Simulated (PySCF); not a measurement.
C5H13BSi, singlet, at a GFN2-xTB geometry, with bond 18-7 at 1.8 times its length. Base run: CASSCF(4,3)/STO-3G (PySCF).

PySCF was given this input:
```python
from pyscf import gto, scf, mcscf
import numpy

mol = gto.Mole()
mol.atom = '''
    Si    2.09602758   -0.90259178   -0.53693701
    C     2.99411476    0.44088809    0.45713124
    C     0.23347652   -0.62103660   -0.51064430
    C    -0.42217690    0.31401318    0.19004170
    B    -1.96573371    0.48474633    0.25158949
    C    -2.89092380    0.13481230   -0.97675141
    C    -2.60648084    1.03117280    1.58931090
    H     2.39456930   -2.22407023    0.03719527
    H     2.55236700   -0.87303124   -1.93523943
    H     2.77835727    1.43264834    0.06935181
    H     2.70300771    0.42372577    1.50371305
    H     4.07024932    0.30031923    0.41573538
    H    -0.35807272   -1.30593890   -1.10944927
    H     0.18376373    0.97232726    0.80708388
    H    -3.77186411   -0.42933135   -0.67443889
    H    -2.39218291   -0.41381527   -1.77193917
    H    -3.26625902    1.05960431   -1.41639454
    H    -4.50681059    1.47582329    1.43956143
    H    -2.51296414    0.28087200    2.37527108
    H    -2.08252765    1.91194364    1.95763625
'''
mol.basis = 'sto-3g'
mol.verbose = 3
mol.build()

mf = scf.RHF(mol)
mf.kernel()
mc = mcscf.CASSCF(mf, 3, 4)
mc.fix_spin_(ss=0.0)
mc.kernel()
occ = numpy.linalg.eigvalsh(mc.fcisolver.make_rdm1(mc.ci, mc.ncas, mc.nelecas))[::-1]
ss = mc.fcisolver.spin_square(mc.ci, mc.ncas, mc.nelecas)[0]
print('natural occupations', occ.round(4), ' <S^2>', round(ss, 4))
```

The base run was repeated with changes; each row names its change, and settings that it needs were set with it.

```csv
change,ΔE vs base (kcal/mol),natural occupations,<S^2> of the state
base,0.000,2.00 1.72 0.28,0.00
orbitals = fixed (CASCI),49.03,1.99 1.99 0.02,0.00
conv_tol = 1e-5,0.168,2.00 1.72 0.28,0.00
"active space = 4 electrons, 6 orbitals",-26.08,1.88 1.72 0.28 0.12 0.00 0.00,0.00
orbitals = fixed (CASCI); correction = SC-NEVPT2,-197.0,1.99 1.99 0.02,0.00
fix_spin_ = off,0.000,2.00 1.72 0.28,0.00
solver = newton,0.000,2.00 1.72 0.28,0.00
correction = SC-NEVPT2,-213.6,2.00 1.72 0.28,0.00
start = MP2 natural orbitals,0.000,2.00 1.72 0.28,0.00
"active space = 6 electrons, 4 orbitals",0.000,2.00 2.00 1.72 0.28,0.00
state_average = 2 states,36.08,-,-
```

Active orbitals are taken around the Fermi level unless the row says otherwise; CASSCF can end in different local minima, and two programs can end on different orbitals. State-averaged rows give the lowest state.
